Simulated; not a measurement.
The gradient vanishes at this geometry of Ge2H4.

```xyz
6

Ge     0.0000     0.0000    -1.3761
Ge     0.0000     0.0000     1.3761
H      0.0000     0.0000    -3.0130
H      0.0000     0.0000     3.0130
H      1.0846     0.0000     0.0000
H     -1.0846     0.0000     0.0000
```
Charge 0, spin multiplicity 1.

Problem. Minimum or saddle, according to PBE/def2-TZVP, restricted?

Solution. Saddle of order 4, 833i, 506i, 435i, 423i cm⁻¹. Harmonic wavenumbers (cm⁻¹): 833i, 506i, 435i, 423i, 235, 383 (the lowest ones). The lowest imaginary mode moves mainly H6, H5, H4, H3. Stepping along it and relaxing lowers the energy by 65.1 kcal/mol: the network is kept, and the end is three-dimensional, 7 bonds (2 Ge with 4 neighbours, 2 H with 2 neighbours) (that point against this one: Ge–Ge 2.82 against 2.75 Å; sorted bond angles differing by up to 91°; Ge–H–Ge–H torsions 5/86° against 0/180°), and the point group is then C2v (minimum). Another start of this set ends 9.16 kcal/mol lower than the final point ([GeH2]=[GeH2]; C2h).
